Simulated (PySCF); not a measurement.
SiGe2BH8F

The system: SiGe2BH8F, a small molecule; neutral, singlet. The structure, one conformer, was relaxed in the gas phase by PBE0-D3(BJ)/def2-SVP. No frequency run checks that it is a minimum.

SMILES: [F][GeH]([GeH3])[BH][SiH3]

Coordinates in Å:
```
Ge1     0.495   -0.366    0.980
Ge2     2.603   -0.184   -0.225
F3     -0.097   -1.989    0.620
B4     -0.924    0.961    0.350
Si5    -2.508    0.227   -0.651
H6      0.749   -0.365    2.504
H7      3.312    1.121    0.183
H8      2.344   -0.159   -1.741
H9      3.499   -1.385    0.120
H10    -0.745    2.135    0.570
H11    -2.008   -0.585   -1.806
H12    -3.458    1.260   -1.168
H13    -3.252   -0.689    0.271
```

Shieldings: GIAO PBE0/pcSseg-1. Shifts are against computed references at the same level: H TMS (σ 31.27 ppm), Si TMS (σ 352.0 ppm). Core levels by delta-SCF with SCAN, pcX-2 on the ionised atom and pcseg-1 elsewhere, spin-free X2C (2p3/2 is the spin-free 2p value less a third of a first-order spin-orbit splitting); from the vacuum level, for chosen atoms.

**Question.** Give the NMR and core-level values of the distinct atoms.

**Answer.** 
```tsv
atoms	bonded to	σ (ppm)	δ (ppm)	core level (eV)
Ge1	1 B + 1 F + 1 Ge + 1 H	1265.2	-	-
Ge2	1 Ge + 3 H	1666.1	-	-
F3	1 Ge	447.0	-	1s 690.61
B4	1 Ge + 1 Si + 1 H	-54.9	-	-
Si5	1 B + 3 H	449.6	-97.6	2p3/2 106.45
H6	1 Ge	24.86	6.41	-
H7 H8 H9	1 Ge	27.56	3.71	-
H10	1 B	17.28	13.99	-
H11 H12 H13	1 Si	27.10	4.17	-
```

Values are those of this one static structure, with the three H of a rotating XH3 group averaged; atoms that internal rotation interchanges would show their mean in an NMR spectrum.

Core levels of B4 are left out, their hole states being strongly spin-contaminated.

**Question.** By CAM-B3LYP/def2-SVPD (TDDFT singlets, Tamm-Dancoff triplets, ionisation by delta-SCF), where does absorption start, and what does vertical ionisation take?

**Answer.** The lowest singlet lies at 3.32 eV (f 0.014), the strongest of the first 6 at 5.17 eV (f 0.099), the lowest triplet at 2.65 eV; vertical ionisation takes 9.64 eV.

Shieldings and excitations lack spin-orbit coupling, which matters at and next to atoms heavier than Zn.

The 3 runs behind this took 3.7 min in all, one thread each of Arm Neoverse V1 on a shared host, launched as `OMP_NUM_THREADS=1 python cluster_run.py task.json out`.
